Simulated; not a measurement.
Neutral curium inside a hard spherical wall (all orbitals vanish at R), configuration held at [Rn] 5f7 6d1 7s2 and not refilled when levels cross. All-electron calculation, scalar-relativistic Kohn-Sham, PBE, spin-polarised, spherical densities, finite nucleus; open shells are filled with parallel spins first (spin-orbit coupling, left out, can overturn this in heavy ions); Fermi nuclear charge, rms radius 5.8153 fm. Program: a radial shooting solver on a logarithmic mesh with Libxc functionals. Eigenvalues in eV for spin up, with the zero of energy where the potential of the charges vanishes at infinity; a dash marks a level that is unbound or too diffuse for the functional's potential to be trusted. A positive occupied level is held by the wall or, in an anion where self-interaction has pushed it up, behind a barrier. The pressure on the wall is -dE/dV.

R (bohr),E (hartree),kinetic (hartree),e(6p),e(5f),e(7s),e(6d),"e(7p, empty)","e(7d, empty)",pressure (GPa)
free,-31199.5153,37333.010,-27.002,-8.198,-4.792,-2.458,-1.228,-,0
20,-31199.5153,37333.010,-27.002,-8.198,-4.792,-2.458,-1.227,0.671,< 0.0001
15,-31199.5153,37333.010,-26.999,-8.195,-4.790,-2.456,-1.214,1.118,0.000135
12,-31199.5151,37333.013,-26.974,-8.170,-4.772,-2.434,-1.134,1.871,0.00439
10,-31199.5133,37333.030,-26.865,-8.059,-4.690,-2.337,-0.897,3.046,0.0470
8,-31199.5006,37333.121,-26.402,-7.589,-4.300,-1.920,-0.031,5.794,0.531
6,-31199.4075,37333.617,-24.764,-5.893,-2.439,-0.284,3.471,13.645,7.12
4,-31198.5193,37337.513,-18.890,0.664,9.434,7.384,22.603,44.932,187
2,-31169.6826,37444.500,58.913,68.108,211.72,117.12,270.22,342.27,39600
1.5,-31093.5351,37695.733,224.78,166.95,568.64,322.84,669.20,774.08,314000

Time and hardware: 10 timed runs behind this took 0.39 to 0.49 s of wall time each (median 0.46 s), on one thread (processor not recorded).
